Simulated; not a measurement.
Excited configurations of the radium ion Ra54+: one electron is placed in a higher orbital outside [Ar] 3d10 4s2 4p3. The ground configuration is [Ar] 3d10 4s2 4p4. Calculated with a radial shooting solver on a logarithmic mesh with Libxc functionals: Dirac Kohn-Sham, PBE, spin-unpolarised, spherical densities, finite nucleus; open shells fill j = l - 1/2 first; Fermi nuclear charge, rms radius 5.7211 fm. Excitation = E - E(ground); binding = E(ion) - E, where the ion is the core of charge +55; n* = 55/sqrt(2 binding) in atomic units. These energies are relativistic, and a one-electron ion of charge +55 with no core already has n* below n in this formula (Dirac formula, point nucleus: 5s1/2 4.928, 5p1/2 4.928, 5d3/2 4.971, 5f5/2 4.985, 6s1/2 5.926, 7p1/2 6.925). The quantum defect is therefore taken as that value minus n*, so that it holds no relativistic shift of the bare ion.

[
 {"outer orbital": "5s1/2", "excitation (eV)": "1130.2", "binding (eV)": "2171.2", "n*": "4.354", "quantum defect": "0.574", "eigenvalue (eV)": "-2149.4", "<r> (bohr)": "0.5194"},
 {"outer orbital": "5p1/2", "excitation (eV)": "1195.8", "binding (eV)": "2105.7", "n*": "4.421", "quantum defect": "0.507", "eigenvalue (eV)": "-2083.8", "<r> (bohr)": "0.5183"},
 {"outer orbital": "5d3/2", "excitation (eV)": "1407.7", "binding (eV)": "1893.7", "n*": "4.662", "quantum defect": "0.310", "eigenvalue (eV)": "-1872.8", "<r> (bohr)": "0.5413"},
 {"outer orbital": "5f5/2", "excitation (eV)": "1536.9", "binding (eV)": "1764.6", "n*": "4.830", "quantum defect": "0.156", "eigenvalue (eV)": "-1742.9", "<r> (bohr)": "0.5256"},
 {"outer orbital": "6s1/2", "excitation (eV)": "1865.9", "binding (eV)": "1435.5", "n*": "5.355", "quantum defect": "0.572", "eigenvalue (eV)": "-1423.2", "<r> (bohr)": "0.7843"},
 {"outer orbital": "7p1/2", "excitation (eV)": "2303.9", "binding (eV)": "997.54", "n*": "6.423", "quantum defect": "0.501", "eigenvalue (eV)": "-989.06", "<r> (bohr)": "1.110"}
]

The Delta-SCF ionisation energy is 3301.4 eV (NIST Atomic Spectra Database: 3298 eV, theoretical). Self-interaction in the functional shifts the binding energies and quantum defects, so they are the method's values and not measured ones. Spin polarisation and multiplet splitting are left out, so open shells lie too high by an amount that depends on their filling.

Beside tabulated values, note that spin-unpolarised runs miss the spin-polarisation part of the exchange energy of open shells.

Timing: 8 timed runs behind this took 0.08 to 0.1 s of wall time each (median 0.095 s), on one thread (processor not recorded).
